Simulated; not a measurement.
Pu V, configuration [Xe] 4f14 5d10 5f6 6p6 (not the ground configuration). Method: scalar-relativistic Kohn-Sham, XLYP, spin-unpolarised, spherical densities, finite nucleus; Fermi nuclear charge, rms radius 5.8948 fm; computed with a radial shooting solver on a logarithmic mesh with Libxc functionals.

Normalised radial functions P(r) = r R(r), r in bohr:

r	5d
0.0005353	0.0000
0.0006182	0.0000
0.000714	0.0000
0.0008312	0.0000
0.00096	0.0000
0.001109	0.0000
0.00128	0.0001
0.001491	0.0001
0.001721	0.0001
0.001988	0.0002
0.002296	0.0003
0.002673	0.0004
0.003087	0.0006
0.003565	0.0008
0.004117	0.0012
0.004793	0.0018
0.005535	0.0026
0.006393	0.0038
0.007383	0.0056
0.008595	0.0082
0.009926	0.0118
0.01146	0.0169
0.01324	0.0241
0.01529	0.0340
0.0178	0.0485
0.02056	0.0671
0.02374	0.0919
0.02742	0.1240
0.03192	0.1669
0.03686	0.2167
0.04257	0.2748
0.04916	0.3385
0.05723	0.4064
0.0661	0.4625
0.07633	0.4985
0.08816	0.4999
0.1026	0.4473
0.1185	0.3344
0.1369	0.1576
0.1581	-0.0708
0.184	-0.3343
0.2125	-0.5562
0.2455	-0.6943
0.2835	-0.6991
0.3274	-0.5436
0.3811	-0.2164
0.4402	0.1966
0.5083	0.6293
0.5871	0.9941
0.6834	1.2277
0.7893	1.2726
0.9115	1.1618
1.053	0.9474
1.226	0.6796
1.415	0.4439
1.635	0.2588
1.888	0.1334
2.198	0.0571
2.538	0.0219
2.931	0.0070
3.385	0.0019
3.941	0.0004
4.551	0.0001
5.256	0.0000

5d: eigenvalue -147.41 eV, 2 radial nodes at r = 0.152, 0.412 bohr, <r> = 0.841 bohr, 90 % of the charge inside 1.22 bohr.

Run time: the run behind this took 0.17 s (wall time) on one thread of Arm Neoverse V2. The host was shared with other jobs, which can slow a run.
